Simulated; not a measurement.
All-electron atom: the curium ion Cm4+ in [Hg] 5f(up 3.5, down 3.5) 6p(up 3, down 2) (fractional occupations, a model configuration). Calculated with a radial shooting solver on a logarithmic mesh with Libxc functionals: scalar-relativistic Kohn-Sham, PBE, spin-polarised, spherical densities, point nucleus.

Radial electron density D(r) = 4 pi r^2 rho(r):

r (bohr)  D(r) (e/bohr)    spin D(r)
0.002241          69.48  -0.00000403
0.002589          79.65    0.0000368
0.003014          90.94     0.000112
0.00348           101.8     0.000231
0.004019          112.5     0.000420
0.004642          122.3     0.000713
0.005404          131.0      0.00119
0.006241          137.0      0.00187
0.007208          140.3      0.00286
0.008324          140.5      0.00428
0.009613          137.8      0.00624
0.01119           132.7      0.00904
0.01292           127.2       0.0125
0.01493           123.3       0.0166
0.01724           123.2       0.0213
0.02007           129.4       0.0263
0.02318           141.7       0.0301
0.02677           158.5       0.0318
0.03091           175.8       0.0301
0.0357            188.2       0.0242
0.04156           190.7       0.0142
0.048             182.0      0.00412
0.05543           166.9     -0.00148
0.06402           154.1      0.00275
0.07452           152.5       0.0198
0.08607           164.1       0.0418
0.0994            179.7       0.0556
0.1148            185.2       0.0479
0.1326            171.6       0.0195
0.1543            142.9     -0.00752
0.1782            120.6      0.00157
0.2058            117.3       0.0495
0.2377            128.8       0.0965
0.2768            136.2       0.0881
0.3196            123.2       0.0289
0.3691            94.34     -0.00223
0.4263            65.89       0.0637
0.4923            50.10        0.186
0.5731            45.69        0.230
0.6619            43.76        0.118
0.7644            38.20      -0.0287
0.8828            29.98      -0.0102
1.028             22.05        0.271
1.187             16.72        0.645
1.371             12.77        0.896
1.583             9.220        0.896
1.828             5.910        0.686
2.128             3.099        0.394
2.458             1.385        0.181
2.839            0.5032       0.0644
3.278            0.1446       0.0174
3.817           0.02888      0.00306
4.408          0.004597     0.000397
5.09          0.0005257    0.0000322

D(r) has 4 maxima, at r = 0.00781, 0.0396, 0.112, 0.272 bohr, and minima at 0.0162, 0.0705, 0.196 bohr, inside which lie 1.83, 10.82, 30.23 electrons.

The calculation behind this took 0.48 s of wall time on one thread of Arm Neoverse N1. The host was shared with other jobs, which can slow a run.
